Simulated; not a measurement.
## A relaxation, step by step

CH₃F₃OSi, singlet, HF/def2-SVPD. Settings:

```yaml
hamiltonian: {xc: hf}
relax: {f_tol: 0.03, max_steps: 60, escape_saddle: false}
```

Start, the saddle point found with PBE0-D4 in triple zeta (not stationary at another level):

```xyz
9
angstrom
Si -0.9257 0.2723 -0.0238
O 0.2853 -1.3305 -0.1919
C 1.2195 -0.5112 0.0074
H 0.4699 0.9114 0.2381
F -1.6197 -0.5172 1.1475
F -1.3379 -0.0065 -1.5175
F -1.6044 1.7078 0.1806
H 1.7127 -0.4351 0.9906
H 1.8002 -0.0910 -0.8309
```

```tsv
step	energy less the last (meV)	largest force component (eV/Å)
1	2132.9	1.220
4	1380.4	2.431
7	493.8	2.222
10 (rejected trial)	166.3	1.606
13	56.5	0.146
16 (rejected trial)	76.8	1.317
19	51.6	0.023
22	49.3	0.042
25	48.1	0.033
28	42.3	0.134
31	37.3	0.187
34	24.5	0.203
37	7.8	0.093
40	4.9	0.068
43	0.4	0.101
46	0.0	0.002
```

Step 4, positions (Å) and forces (eV/Å):

```tsv
atom	x	y	z	Fx	Fy	Fz
Si1	-1.018	0.408	0.002	-2.431	1.984	0.090
O2	0.362	-1.097	-0.158	2.022	-0.854	-0.061
C3	1.502	-0.720	-0.019	-1.563	-0.550	-0.047
H4	0.228	1.053	0.243	0.062	1.048	0.259
F5	-1.666	-0.464	1.187	0.342	-0.055	-0.579
F6	-1.378	0.063	-1.526	0.152	-0.256	0.545
F7	-2.004	1.730	0.156	0.520	-0.847	-0.100
H8	1.920	-0.649	0.984	0.471	-0.235	0.007
H9	2.055	-0.324	-0.869	0.425	-0.236	-0.113
```

Step 25, positions (Å) and forces (eV/Å):

```csv
atom,x,y,z,Fx,Fy,Fz
Si1,-1.605,0.873,0.048,-0.002,0.003,0.009
O2,1.233,-0.255,-0.167,0.000,-0.008,0.017
C3,2.090,-1.060,-0.050,0.026,-0.007,-0.020
H4,-0.564,1.852,0.278,-0.017,-0.005,-0.002
F5,-1.602,-0.298,1.123,-0.001,0.017,-0.010
F6,-1.541,0.225,-1.399,-0.003,0.001,0.007
F7,-3.034,1.571,0.158,0.024,-0.015,0.002
H8,2.286,-1.570,0.905,-0.031,0.021,-0.033
H9,2.737,-1.338,-0.896,0.005,-0.007,0.030
```

Step 28, positions (Å) and forces (eV/Å):

```json
{"atom": "Si1", "x": "-1.589", "y": "0.868", "z": "0.056", "Fx": "0.006", "Fy": "-0.007", "Fz": "-0.006"}
{"atom": "O2", "x": "1.254", "y": "-0.217", "z": "-0.253", "Fx": "0.033", "Fy": "-0.036", "Fz": "0.013"}
{"atom": "C3", "x": "2.070", "y": "-1.052", "z": "-0.063", "Fx": "0.020", "Fy": "-0.036", "Fz": "0.033"}
{"atom": "H4", "x": "-0.564", "y": "1.871", "z": "0.250", "Fx": "-0.008", "Fy": "-0.002", "Fz": "-0.001"}
{"atom": "F5", "x": "-1.538", "y": "-0.288", "z": "1.145", "Fx": "0.002", "Fy": "0.012", "Fz": "-0.002"}
{"atom": "F6", "x": "-1.546", "y": "0.201", "z": "-1.384", "Fx": "-0.004", "Fy": "0.002", "Fz": "0.009"}
{"atom": "F7", "x": "-3.030", "y": "1.538", "z": "0.190", "Fx": "0.015", "Fy": "-0.010", "Fz": "0.006"}
{"atom": "H8", "x": "2.124", "y": "-1.611", "z": "0.887", "Fx": "-0.024", "Fy": "0.071", "Fz": "-0.134"}
{"atom": "H9", "x": "2.819", "y": "-1.310", "z": "-0.829", "Fx": "-0.039", "Fy": "0.007", "Fz": "0.081"}
```

Last step (46):

Si1  (-1.401, 0.785, 0.054)
O2  (1.351, 0.061, -0.489)
C3  (1.839, -0.937, -0.078)
H4  (-0.553, 1.956, 0.066)
F5  (-1.007, -0.302, 1.150)
F6  (-1.487, 0.065, -1.358)
F7  (-2.895, 1.214, 0.411)
H8  (1.291, -1.614, 0.591)
H9  (2.863, -1.228, -0.347)
(Å)

Hardware: 8 CPU threads of an Intel Xeon Platinum 8488C, shared host. Wall time about 84 s.
